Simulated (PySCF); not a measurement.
## A search over the determinants of BeAt⁺

Unrestricted PBE0; Be def2-TZVP, At def2-TZVP with ECP60; scalar-relativistic core potentials (PySCF 2.14). Outer shells of the fragments: Be 2s2; At+ 5d10 6s2 6p4.

Followed along the bond (rough minima from three points):

| 2Ms+1 | unpaired | ⟨S²⟩ at the start | R at minimum (Å) | Te (eV) |
| --- | --- | --- | --- | --- |
| 1 | none | 0.00 | 2.17 | 0.00 |
| 3 | σ ↑, π ↑ | 2.00 | 2.55 | 1.47 |
| 1 | σ ↑, π ↓ | 1.00 | 2.55 | 1.53 |

Solutions found at the starting distance of 2.485 Å, counted from the lowest of them; the search is not exhaustive and high or unbound solutions are not listed, so other states can lie among these:

```json
{"2Ms+1": "1", "unpaired": "none", "term": "¹Σ⁺", "E (eV)": "0.00", "⟨S²⟩": "0.00", "⟨Lz²⟩": "0.00", "μ (D)": "-9.58"}
{"2Ms+1": "3", "unpaired": "σ ↑, π ↑", "term": "³Π", "E (eV)": "0.97", "⟨S²⟩": "2.00", "⟨Lz²⟩": "1.01", "μ (D)": "-3.76"}
{"2Ms+1": "1", "unpaired": "σ ↑, π ↓", "term": "mixed", "E (eV)": "1.02", "⟨S²⟩": "1.00", "⟨Lz²⟩": "1.01", "μ (D)": "-3.73"}
{"2Ms+1": "3", "unpaired": "σ ↑↑", "term": "³Σ⁺", "E (eV)": "2.79", "⟨S²⟩": "2.01", "⟨Lz²⟩": "0.00", "μ (D)": "-4.59"}
{"2Ms+1": "3", "unpaired": "π ↑↑", "term": "mixed", "E (eV)": "3.37", "⟨S²⟩": "2.01", "⟨Lz²⟩": "2.01", "μ (D)": "-5.35"}
{"2Ms+1": "1", "unpaired": "π ↑↓", "term": "mixed", "E (eV)": "3.52", "⟨S²⟩": "1.03", "⟨Lz²⟩": "2.01", "μ (D)": "-5.33"}
{"2Ms+1": "3", "unpaired": "π ↑↑", "term": "mixed", "E (eV)": "3.53", "⟨S²⟩": "2.01", "⟨Lz²⟩": "2.01", "μ (D)": "-5.37"}
{"2Ms+1": "3", "unpaired": "σ ↑, π ↑", "term": "³Π", "E (eV)": "5.18", "⟨S²⟩": "2.01", "⟨Lz²⟩": "1.00", "μ (D)": "-6.26"}
{"2Ms+1": "1", "unpaired": "π ↑↓", "term": "mixed", "E (eV)": "5.97", "⟨S²⟩": "1.01", "⟨Lz²⟩": "2.02", "μ (D)": "1.06"}
{"2Ms+1": "1", "unpaired": "none", "term": "mixed", "E (eV)": "7.13", "⟨S²⟩": "0.00", "⟨Lz²⟩": "2.02", "μ (D)": "1.06"}
```

A term symbol is given only where ⟨S²⟩ and ⟨Lz²⟩ are close to those of a pure state; real π, δ and φ orbitals otherwise mix terms. A positive dipole points towards At; it is taken about the centre of mass and depends on that origin.

Compare the gap between the two lowest followed solutions at the starting distance with the gap between their minima.

At PBE0 the second solution (triplet, unpaired electrons σ ↑, π ↑) lies +0.97 eV from the first (singlet, closed shell) at 2.485 Å and +1.47 eV at the minima; the two curves relax by different amounts, since their minima lie near 2.55 and 2.17 Å.

These are scalar-relativistic numbers at best; spin–orbit coupling would shift them, the dissociation energy most. Counting both spins, an empty level lies below a filled one in some of these solutions, because spin and occupation are held.

Timing: the PySCF run behind this (2 atoms in its input) took 25 s (wall time) on one thread (processor not recorded).
